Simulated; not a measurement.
Consider the ligand exchange at a B–C bond: `BC(O)CC` + `BO` → `BOB` + `CCCO`.

Calculated with an electronic-structure code (gas phase, PBE0-D4/def2-TZVP geometries, no zero-point term in ΔE). CCSD(T)/CBS is the MP2 limit (def2-TZVPP, def2-QZVPP) plus CCSD(T) − MP2 in def2-TZVPP, frozen cores. This one scheme is used for every species. DFT in def2-TZVPP. Each species was taken in one conformer, which may not be the lowest. Close contacts that the SMILES don't draw, and that count in the energies: O···B 1.67 Å in `BC(O)CC`.

`BC(O)CC`:

Z-matrix (Å, degrees):
```
B
O 1 1.668
C 1 1.552 2 56.1
H 1 1.199 2 110.3 3 112.2
H 1 1.196 2 109.4 3 -112.9
H 2 0.963 1 108.6 3 -101.4
C 3 1.495 1 125.0 2 -98.1
H 3 1.090 1 119.8 2 98.4
C 7 1.520 3 114.3 1 145.1
H 7 1.096 3 106.4 1 -92.9
H 7 1.094 3 108.7 1 20.9
H 9 1.094 7 111.2 3 59.5
H 9 1.093 7 110.8 3 -60.6
H 9 1.092 7 111.4 3 179.6
```

`BO`:

Z-matrix (Å, degrees):
```
B
O 1 1.348
H 1 1.196 2 116.8
H 1 1.202 2 120.7 3 -180.0
H 2 0.961 1 113.5 3 180.0
```

`BOB`:

```xyz
7

B    -0.270   -0.499    1.069
O    -0.637    0.267    0.000
B     0.166    0.543   -1.069
H     0.828   -0.981    1.104
H    -1.077   -0.657    1.937
H    -0.288    1.229   -1.936
H     1.279    0.098   -1.105
```

`CCCO`:

Z-matrix (Å, degrees):
```
C
C 1 1.519
H 1 1.094 2 111.3
H 1 1.092 2 111.4 3 120.2
H 1 1.093 2 111.1 3 -119.8
C 2 1.516 1 112.3 3 59.4
H 2 1.097 1 109.7 3 -61.9
H 2 1.094 1 110.5 3 -179.1
O 6 1.412 2 113.3 1 177.5
H 6 1.101 2 109.8 1 -57.8
H 6 1.094 2 109.9 1 59.5
H 9 0.961 6 108.2 2 59.3
```

CCSD(T)/CBS gives -100.5 kJ/mol.

**Question.** Another level gave -89.9 kJ/mol. Which?
A. PBE0-D4/def2-TZVPP
B. ωB97M-V/def2-TZVPP
C. CCSD/def2-TZVPP
D. PBE-D4/def2-TZVPP

**Answer.** A. PBE0-D4 -89.9, CCSD/def2-TZVPP -105.9, ωB97M-V -94.9, PBE-D4 -78.1 kJ/mol.

Largest T1 diagnostic among the species: 0.014.

The D4 term adds +4.3 kJ/mol with B3LYP and +2.4 kJ/mol with PBE0; it sums over pairs of atoms, weighted by their polarisabilities, and B3LYP, whose exchange is more repulsive, gets the larger term. In def2-TZVPP, CCSD(T) changes the Hartree–Fock value by +53.2 kJ/mol (the triples alone add +7.7 kJ/mol) and MP2 changes it by +55.5 kJ/mol.

B3LYP here is the variant with VWN-RPA as its local correlation; programs differ in this.

CCSD(T)/CBS has its own doubt, a few kJ/mol and more with outer-core shells, so smaller differences from it don't rank the levels.

Wall-clock times of runs on species here (5 to 14 atoms): PBE-D4/def2-TZVPP single point (4 runs), 0.75 to 3 s each; PBE0-D4/def2-TZVPP single point (4 runs), 0.65 to 5.5 s each; wB97M-V/def2-TZVPP single point (4 runs), 2.7 to 14 s each; PBE0-D4/def2-TZVP vibrational analysis (3 runs), 13 s to 2.4 min each; MP2/def2-QZVPP single point (2 runs), 24 to 50 s each; CCSD(T)/def2-QZVPP single point (2 runs), 37 to 71 s each. They ran on 2 to 4 threads of Arm Neoverse V1 or Intel Xeon Platinum 8259CL (where recorded). Some hosts were shared, and the program was a development build.
